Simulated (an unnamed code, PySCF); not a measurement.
Gas-phase reaction (SMILES): OB(O)C(F)(F)F + Cl (HCl) → OB(O)Cl + FC(F)F [fluoroform]; hydrogen chloride cleaves one B-C bond, a model of a ligand-exchange step.

Geometries: B3LYP-D3(BJ)/def2-TZVP minima from the unnamed code, one conformer each, not searched for the lowest. Cores are frozen in the correlated levels unless marked. No spin-orbit coupling. No relativistic terms. CBS(X,Y): correlation extrapolated as X^-3; Hartree-Fock from the larger set. Thermal terms are rigid-rotor harmonic-oscillator values from B3LYP-D3(BJ) frequencies (unnamed code or PySCF) at 298.15 K and 1 atm. 1 Eh = 627.5095 kcal/mol.

| species | E, CCSD(T)/CBS(cc-pV(T+d)Z,cc-pV(Q+d)Z) (unnamed code) (Eh) | E, wB97M-V/def2-TZVPD (unnamed code) (Eh) | H - E (Eh) |
|---|---|---|---|
| OB(O)C(F)(F)F | -513.87563 | -514.36332 | 0.05623 |
| Cl (HCl) | -460.37849 | -460.79070 | 0.01000 |
| OB(O)Cl | -636.26434 | -636.87010 | 0.04002 |
| FC(F)F | -338.01857 | -338.31161 | 0.02949 |

Question: Work out ΔE and ΔH at 298.15 K at the first level, then ΔH at the second.

Answer: 
1. ΔE = [(-636.26434) + (-338.01857)] - [(-513.87563) + (-460.37849)] = -0.02879 Eh = -18.1 kcal/mol at CCSD(T)/CBS(cc-pV(T+d)Z,cc-pV(Q+d)Z).
2. The terms H - E add up to 0.00328 Eh, so ΔH = (-0.02879 + (0.00328))×627.5095 = -16.0 kcal/mol.
3. At wB97M-V/def2-TZVPD the same steps give ΔE = -17.4 and ΔH = -15.3 kcal/mol, a shift of +0.7 from the first level.
4. These values are not checked against measurement here, since the tables used lack a sound gas-phase enthalpy of formation for at least one species.
